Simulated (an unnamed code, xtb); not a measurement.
**CH6BFGe: where a starting geometry ends**

The starting geometry of this gas-phase singlet was built from a drawn formula by distance geometry and a force field; its bonds are those of `F[BH2-][CH+][GeH3]`.

```yaml
atoms:
  - { symbol: C, position_ang: [-0.5300, 1.4558, 0.4369] }
  - { symbol: B, position_ang: [-1.6140, 0.4585, 1.0178] }
  - { symbol: F, position_ang: [-2.4172, 1.1072, 1.9873] }
  - { symbol: Ge, position_ang: [0.7103, 0.8532, -0.9040] }
  - { symbol: H, position_ang: [-1.0434, -0.4823, 1.5298] }
  - { symbol: H, position_ang: [-2.2673, 0.0194, 0.0858] }
  - { symbol: H, position_ang: [-0.5050, 2.4715, 0.7556] }
  - { symbol: H, position_ang: [1.5679, -0.3010, -0.3272] }
  - { symbol: H, position_ang: [1.6729, 2.0603, -1.3414] }
  - { symbol: H, position_ang: [-0.0483, 0.4090, -2.1559] }
```

Problem. Predict what it relaxes into with r2SCAN-D4/def2-SVP.

Solution. It rearranges to `FB[CH2][GeH3]`. Contacts that open: B2–H6 (1.22 → 2.22 Å). Contacts that close: C1–H6 (2.28 → 1.10 Å).

The energy falls by 3.37 eV over 44 steps:

```
step  E − E(last) (eV)
   1             3.371
   6             2.948
  11             1.254
  15             0.192
  20             0.083
  25             0.038
  30             0.036
  34             0.021
  39             0.002
  44             0.000
```

Final geometry (Å):

```
atom    x (Å)    y (Å)    z (Å)
   C  -1.0379   1.3989   0.1939
   B  -1.4668   0.2642   1.1516
   F  -1.0677   0.2859   2.4241
  Ge   0.6220   0.8275  -0.7184
   H  -2.1173  -0.7014   0.8093
   H  -1.7652   1.5795  -0.6132
   H  -0.7991   2.3414   0.7131
   H   1.7199   0.5534   0.3195
   H   1.0770   1.9504  -1.6625
   H   0.3612  -0.4483  -1.5326
```

From the same start GFN2-xTB reaches the same bonding as this run.

The end wasn't checked by frequencies. Run with the unnamed code, 4.5 min on 2 threads of Intel(R) Xeon(R) Processor @ 2.50GHz (Skylake/Cascade Lake) (shared host).
